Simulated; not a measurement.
Geometry (Å), basis cc-pV(T+d)Z:
```xyz
6

C     -1.21975    -0.09660     0.10659
Si     0.60075     0.08458    -0.13028
H     -1.94892     0.22510    -0.62754
H     -1.64689    -0.53888     1.00271
H      1.29293    -1.23492    -0.11355
H      1.21090     0.94426     0.92286
```

Output of a run of the program:

```
WARN dft: RAYON_NUM_THREADS=1 ignored (pool sized by the plan → 1); use --threads N
Functional definition: HF
integrals: 0.34 GiB planned
711 factors; integrals over basis functions are off by at most 1.4e-3 eV
mean field: 0.28 GiB planned
mean field evaluation 1: about -8952.6477 eV, gradient 1.4e1 eV
mean field evaluation 2: about -8952.6488 eV, gradient 1.4e1 eV
mean field evaluation 4: about -8954.4795 eV, gradient 2.2e0 eV
mean field evaluation 8: about -8954.5523 eV, gradient 1.1e-3 eV
mean field evaluation 16: about -8954.5502 eV, gradient 2.2e-1 eV
mean field -8954.55233311 eV, -329.0737286283 hartree, gradient 1.7e-6 eV, S^2 2.012590; 0 other end points of the search recorded, 0 dependent functions left out
6 core orbitals not correlated
reference -8954.55233311 eV, -329.0737286283 hartree; 7, 5 occupied and 112, 114 virtual orbitals, 711 factors
second order -6.81192053 eV of doubles, -0.00000000 eV of singles
coupled cluster: 0.78 GiB planned
cycle   1  -7.52522619 eV  change   -7.1e-1 eV  update   6.4e-2
cycle   2  -7.80200673 eV  change   -2.8e-1 eV  update   2.4e-2
cycle   3  -7.82634618 eV  change   -2.4e-2 eV  update   9.4e-3
cycle   4  -7.82446612 eV  change    1.9e-3 eV  update   4.0e-3
cycle   5  -7.82460859 eV  change   -1.4e-4 eV  update   1.7e-3
cycle   6  -7.82470360 eV  change   -9.5e-5 eV  update   5.7e-4
cycle   7  -7.82484430 eV  change   -1.4e-4 eV  update   2.3e-4
cycle   8  -7.82487306 eV  change   -2.9e-5 eV  update   7.1e-5
cycle   9  -7.82485556 eV  change    1.8e-5 eV  update   3.0e-5
cycle  10  -7.82485509 eV  change    4.7e-7 eV  update   1.0e-5
perturbative correction -0.25652030 eV, -0.0094269472 hartree
Total energy: -8962.63370850 eV, -329.3707136960 hartree
```

Q: Write an input that produces this run.

A: Several could match; the one computed here: 
```yaml
crystal:
  periodic: [false, false, false]
  atoms:
    - {symbol: C, position_ang: [-1.21975165, -0.09660467, 0.10658521]}
    - {symbol: Si, position_ang: [0.60074938, 0.08457571, -0.13028404]}
    - {symbol: H, position_ang: [-1.94892057, 0.22509842, -0.62754448]}
    - {symbol: H, position_ang: [-1.64689214, -0.53887639, 1.00270837]}
    - {symbol: H, position_ang: [1.29292919, -1.23491553, -0.11355452]}
    - {symbol: H, position_ang: [1.21090211, 0.94426164, 0.92285586]}
basis:
  gaussian:
    orbitals: cc-pV_T+d_Z.json
magnetization: {spin_polarized: true, initial_magnetization: 2}
correlation: {method: ccsd_t, electrons: outside_noble_gas}
``` A basis named .json is the Basis Set Exchange file of that set.

Keys are those of the program.
